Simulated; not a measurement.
Cost and result up the ladder for Cu(CO)I (CuCIO) (4 atoms). The state is a singlet with charge 0. Geometry: PBE0-D4/def2-SVP.

Cartesian coordinates in Å:
```
Cu 0.190 -0.497 -0.276
C -0.401 1.016 0.565
O -0.765 1.951 1.084
I 0.977 -2.470 -1.374
```

The program on 4 threads of AMD EPYC 7B13 on a shared host. Times are rough, and most runs start from the orbitals of an earlier one. r2SCAN0-D4/def2-TZVP serves as the yardstick here, not as an exact answer. Differences are given only for rows in sets of like size (and for xTB, whose basis is part of the method), since another set adds its own error. Binding counts from free atoms at the same level (Cu doublet, C triplet, O triplet, I doublet; other spins of the atoms weren't run), without zero-point energy or a counterpoise term.

In the def2 sets I takes a core potential; there is no spin–orbit coupling. B3LYP takes the VWN-RPA correlation. Correlated methods freeze 15 core orbitals; core or outer-core shells of I are correlated, in sets that lack core-valence functions.

Correlated methods converge slowly with the basis.

| level | functions | wall time | binding energy per atom (eV) | difference from r2SCAN0-D4/def2-TZVP (eV) | remarks |
| --- | --- | --- | --- | --- | --- |
| PBE-D4/def2-SVP | 85 | 0.6 s | 4.32 | – | – |
| PBE0-D4/def2-SVP | 85 | 1.1 s | 4.01 | – | – |
| PBE-D4/def2-TZVP (with forces) | 157 | 1.3 s | 4.15 | 0.37 | – |
| B3LYP-D4/def2-TZVP | 157 | 1.7 s | 3.85 | 0.06 | – |
| PBE0-D4/def2-TZVP | 157 | 1.7 s | 3.90 | 0.12 | – |
| MP2/def2-TZVP | 157 | 1.9 s | 4.09 | 0.30 | test for broken spin undecided |
| r2SCAN-D4/def2-TZVP | 157 | 2.2 s | 4.02 | 0.24 | – |
| r2SCANh-D4/def2-TZVP | 157 | 2.4 s | 3.92 | 0.14 | – |
| r2SCAN0-D4/def2-TZVP | 157 | 2.6 s | 3.78 | 0.00 | – |
| PBE0-D4/def2-TZVPD | 184 | 2.6 s | 3.90 | 0.12 | – |
| r2SCAN-D4/def2-TZVPD | 184 | 2.8 s | 4.02 | 0.24 | – |
| RPA@PBE/def2-TZVP | 157 | 2.9 s | 3.55 | -0.24 | – |
| B2PLYP/def2-TZVP | 157 | 2.9 s | 3.90 | 0.12 | test for broken spin undecided |
| CCSD(T)/def2-TZVPP | 176 | 44 s | 3.81 | 0.03 | – |
